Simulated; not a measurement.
Cf+, configuration [Rn] 5f10 7s1 (the NIST ground configuration).

Method: scalar-relativistic Kohn-Sham, r2SCAN, spin-unpolarised, spherical densities, finite nucleus; meta-GGA in the generalised Kohn-Sham scheme; Fermi nuclear charge, rms radius 5.84 fm (estimated from 0.836 A^(1/3) + 0.57 fm); computed with a radial shooting solver on a logarithmic mesh with Libxc functionals.

Energy parts (eV):
total: -895706.29
kinetic: 1082816.00
electron-nucleus: -2293934.58
Hartree: 329831.57
exchange-correlation: -14419.27

Orbitals (lengths in bohr, moments of r in powers of bohr; <r^-3> diverges for s and p1/2; r(max) is where P^2 peaks):
orbital  occ.  eigenvalue (eV)       <r^4>      <r>  <r^-3>    r(max)
1s          2        -135639.1   1.390e-07  0.01240       -  0.007210
2s          2        -26039.94  0.00001841  0.05198       -   0.04368
2p          6        -21122.68  0.00001796  0.04935   62490   0.03806
3s          2        -6726.722   0.0006461   0.1342       -    0.1241
3p          6        -5377.568   0.0008123   0.1400   15570    0.1285
3d         10        -4315.053   0.0006346   0.1279    1622    0.1055
4s          2        -1788.878     0.01262   0.2888       -    0.2757
4p          6        -1348.036     0.01809   0.3136    4236    0.2975
4d         10        -941.2999     0.02237   0.3245   407.7    0.3001
4f         14        -525.4045     0.02342   0.3157   93.25    0.2582
5s          2        -413.1710      0.2131   0.5914       -    0.5649
5p          6        -273.5938      0.3568   0.6681    1059    0.6301
5d         10        -135.6249      0.6982   0.7738   85.61    0.7034
5f         10         -10.6884       7.634    1.189   9.689    0.8694
6s          2         -64.1032       5.318    1.309       -     1.192
6p          6         -31.6702       14.43    1.650   158.2     1.445
6d          0          -6.1973       202.9    2.983   4.331     2.223
7s          1          -9.1383       334.5    3.650       -     3.185
7p          0          -4.7673       864.3    4.694   14.38     4.238

The highest occupied level is 7s at -9.138 eV. The electron density at the nucleus is 1.149e+07 e/bohr^3 (large components only).

Time and hardware: the run behind this took 0.2 s of wall time on one thread (processor not recorded).
